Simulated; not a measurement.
Results of a calculation; reference values are marked as such.
Ac+, configuration [Rn] 7s(up 1, down 1) (the NIST ground configuration). Level of theory: non-relativistic Kohn-Sham, PBE, spin-polarised, spherical densities, point nucleus; relativity is left out, which matters for an element this heavy (a radial shooting solver on a logarithmic mesh with Libxc functionals).

Normalised radial functions P(r) = r R(r), r in bohr:

| r | 6s | 7s |
|---|---|---|
| 0.003279 | 0.0715 | 0.0278 |
| 0.004515 | 0.0871 | 0.0338 |
| 0.006218 | 0.1003 | 0.0389 |
| 0.008563 | 0.1056 | 0.0410 |
| 0.01179 | 0.0948 | 0.0368 |
| 0.01624 | 0.0583 | 0.0226 |
| 0.02236 | -0.0093 | -0.0036 |
| 0.0308 | -0.0969 | -0.0376 |
| 0.04241 | -0.1642 | -0.0637 |
| 0.05841 | -0.1441 | -0.0559 |
| 0.08044 | 0.0041 | 0.0017 |
| 0.1108 | 0.1967 | 0.0764 |
| 0.1525 | 0.2099 | 0.0811 |
| 0.2101 | -0.0715 | -0.0285 |
| 0.2893 | -0.3342 | -0.1294 |
| 0.3984 | -0.1175 | -0.0421 |
| 0.5487 | 0.3884 | 0.1530 |
| 0.7556 | 0.4095 | 0.1449 |
| 1.041 | -0.2506 | -0.1259 |
| 1.433 | -0.8459 | -0.2972 |
| 1.973 | -0.8106 | -0.0832 |
| 2.718 | -0.3993 | 0.3384 |
| 3.742 | -0.1047 | 0.5723 |
| 5.154 | -0.0133 | 0.4617 |
| 7.097 | -0.0006 | 0.1980 |
| 9.774 | 0.0000 | 0.0421 |
| 13.46 | 0.0000 | 0.0036 |

6s: eigenvalue -39.809 eV, 5 radial nodes at r = 0.0216, 0.0799, 0.197, 0.429, 0.939 bohr, <r> = 1.79 bohr, 90 % of the charge inside 2.53 bohr. 7s: eigenvalue -8.463 eV, 6 radial nodes at r = 0.0216, 0.0799, 0.197, 0.427, 0.912, 2.11 bohr, <r> = 4.32 bohr, 90 % of the charge inside 6.12 bohr.

Run time: the calculation behind this took 0.34 s on one thread (processor not recorded).
